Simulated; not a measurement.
Input and output for C2H5FSn.

```yaml
crystal:
  periodic: [false, false, false]
  atoms:
    - {symbol: F, position_ang: [-1.742612, -0.869692, 0.884761]}
    - {symbol: C, position_ang: [-0.452040, -0.127203, 0.481299]}
    - {symbol: C, position_ang: [-0.668260, 1.395923, 0.055655]}
    - {symbol: Sn, position_ang: [0.833802, -0.503726, -1.622708]}
    - {symbol: H, position_ang: [0.123582, -0.010153, 1.552938]}
    - {symbol: H, position_ang: [-1.229499, 1.336468, -0.543458]}
    - {symbol: H, position_ang: [0.580089, 1.851999, 0.040020]}
    - {symbol: H, position_ang: [0.405277, -2.114663, -0.665748]}
    - {symbol: H, position_ang: [2.252243, -0.376862, -0.139221]}
basis:
  gaussian: {orbitals: def2-SVPD, nuclear_model: gaussian}
hamiltonian: {xc: {name: B3LYP}}
accuracy: high
```

```sh
$ dft run in.yaml --threads 4 --pin off --events-out ev --progress --plain --max-ram 10444MiB
```

Shortened log:

```
Functional definition: B3LYP
2994 factors; integrals over basis functions are off by at most 3.4e-9 eV
mean field evaluation 1: about -10686.6917 eV, gradient 5.1e1 eV
mean field evaluation 2: about -10664.1123 eV, gradient 9.3e1 eV
mean field evaluation 4: about -10693.9544 eV, gradient 5.7e0 eV
mean field evaluation 8: about -10694.1390 eV, gradient 8.2e-1 eV
mean field evaluation 16: about -10694.1415 eV, gradient 3.8e-4 eV
mean field -10694.14149477 eV, -393.0024511833 hartree, gradient 4.5e-8 eV, S^2 0.000000; 0 other end points of the search recorded, 0 dependent functions left out
reference -10694.14153692 eV, -393.0024527322 hartree; 24, 24 occupied and 111, 111 virtual orbitals, 2994 factors
Total energy: -10694.14153692 eV, -393.0024527322 hartree
```

It took 4.5 s on 4 threads of an Arm Neoverse V2 on a shared host, with 0.65 GiB of host memory at the peak.
